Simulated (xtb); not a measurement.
H$_{4}$P$_{2}$, charge +1, doublet, geometry from GFN2-xTB (a state made from the parent by changing its charge; the spin is typed, not shown lowest), atoms displaced at random by about 0.06 Å a coordinate; GFN2-xTB (xtb 6.7.1).

Starting point, a job that works:

The xtb input:
```
$ xtb mol.xyz --gfn 2 --chrg 1 --uhf 1 --ohess --json

# file mol.xyz
6

P     -0.89090905    -0.42254046    -0.03224739
P      1.03909377     0.41418572     0.08144037
H     -1.58691154     0.25858340     0.97373002
H     -1.57624455     0.26537875    -1.09736008
H      1.58639730    -0.21548927     1.03831033
H      1.63724234    -0.32585504    -0.99864000
```

It converges to -6.58130 Eh.

Edit:
```diff
-$ xtb mol.xyz --gfn 2 --chrg 1 --uhf 1 --ohess --json
+$ xtb mol.xyz --gfn 2 --chrg 1 --uhf 1 --ohess --gnf2 --json
```

### Question
What does the program do after this edit?

### Answer
An option is misspelt. The program ignores the option; the run is otherwise unchanged.

Edit:
```diff
-$ xtb mol.xyz --gfn 2 --chrg 1 --uhf 1 --ohess --json
+$ xtb mol.xyz --gfn 3 --chrg 1 --uhf 1 --ohess --json
```

### Question
What happens when this is run?

### Answer
--gfn 3 names no method. The program accepts it and gives the same energy as the correct input, -6.58130 Eh, so here the slip does no harm.

Edit:
```diff
-$ xtb mol.xyz --gfn 2 --chrg 1 --uhf 1 --ohess --json
+$ xtb mol.xyz --gfn 2 --chrg 1 --uhf 1 --ohess --iterations 3 --json
```

### Question
Predict the outcome of the edited job.

### Answer
--iterations 3 is too few SCF cycles. The run doesn't converge: `-1- scf: Self consistent charge iterator did not converge`.
